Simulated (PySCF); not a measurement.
C₂H₇Si, charge +1, singlet, at a GFN2-xTB geometry (a state made from the parent by changing its charge). Base run: B3LYP/pcseg-1 (PySCF).

Geometry (Å):
```xyz
10

C     -1.6262     0.4216     0.2409
Si    -0.0152    -0.4677    -0.1131
C      1.6496     0.3896    -0.0442
H     -1.7553     1.2894    -0.4085
H     -2.4944    -0.2264     0.0975
H     -1.6613     0.7893     1.2681
H     -0.0504    -1.8811    -0.4568
H      2.1303     0.4087    -1.0243
H      2.3385    -0.1230     0.6305
H      1.5649     1.4238     0.2972
```
Charge +1, spin multiplicity 1.
All else is at PySCF's defaults.
Base energy -369.62525 Eh.

Each row names what was changed in the base input (with any setting that the change needs).

```csv
change,ΔE vs base (kcal/mol),<S^2>,SCF cycles
base,0.000,0.000,9
charge = 1; multiplicity = 3; reference = restricted open-shell,111.5,2.000,16
charge = 2; multiplicity = 4; reference = restricted open-shell,517.0,3.750,12
charge = 3; multiplicity = 1,997.0,0.000,25
charge = 1; multiplicity = 3,115.8,2.004,21
charge = 2; multiplicity = 4,515.8,3.754,13
reference = unrestricted,0.000,0.000,9
charge = 0; multiplicity = 2,-149.9,0.754,10
charge = 1; multiplicity = 5,281.4,6.005,13
charge = 2; multiplicity = 2,406.9,0.758,35
```

Open shells are given as the SCF converged; they aren't shown to be the lowest states, and a large step between rows can be another state.

All states are at the same geometry, so the differences are vertical. Another spin state of an ion may lie lower. Anions depend strongly on diffuse functions, and one that lies above the neutral species isn't bound at this level. A row whose <S^2> is well above S(S+1) is a mixture of spin states.
